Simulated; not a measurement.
```yaml
crystal:
  periodic: [false, false, false]
  atoms:
    - {symbol: Rb, position_ang: [0.232366, -4.651729, -4.518100]}
    - {symbol: Cl, position_ang: [-0.392759, -4.856457, -1.547056]}
    - {symbol: Rb, position_ang: [0.475203, -4.783150, 1.510128]}
    - {symbol: Cl, position_ang: [-0.371761, -4.611617, 4.442810]}
    - {symbol: Cl, position_ang: [0.120428, -1.609178, -4.567223]}
    - {symbol: Rb, position_ang: [-0.664442, -1.618302, -1.424225]}
    - {symbol: Cl, position_ang: [0.808050, -1.581876, 1.425821]}
    - {symbol: Rb, position_ang: [-0.058613, -1.569849, 4.542984]}
    - {symbol: Rb, position_ang: [0.067938, 1.568390, -4.542240]}
    - {symbol: Cl, position_ang: [-0.851806, 1.585109, -1.440047]}
    - {symbol: Rb, position_ang: [0.610561, 1.617712, 1.415863]}
    - {symbol: Cl, position_ang: [-0.104894, 1.608570, 4.575230]}
    - {symbol: Cl, position_ang: [0.419391, 4.605291, -4.427014]}
    - {symbol: Rb, position_ang: [-0.489436, 4.787488, -1.514328]}
    - {symbol: Cl, position_ang: [0.378670, 4.856746, 1.541379]}
    - {symbol: Rb, position_ang: [-0.178888, 4.652854, 4.526031]}
basis:
  gaussian: {orbitals: def2-TZVP}
magnetization: {spin_polarized: true, initial_magnetization: 2}
hamiltonian: {xc: pbe0, dispersion: d4}
scf: {omitted_lower_state_checks: [starts]}
output: {orbitals: {seedname: orbitals}}
```

```sh
$ dft run in.yaml --threads 4 --pin off --events-out ev --progress --plain --max-ram 6963MiB
```

Does this run fit into the memory that it is given?

No. It has 560 basis functions, and the program plans for 14 GiB where 7 GiB are given.

Time and hardware: the PBE0-D4/def2-TZVP single point behind this (16 atoms in its input) lasted 18 s of wall time on 4 threads of Intel Xeon at 2.6 GHz. The host was shared, so the time is rough. The program was a development build.
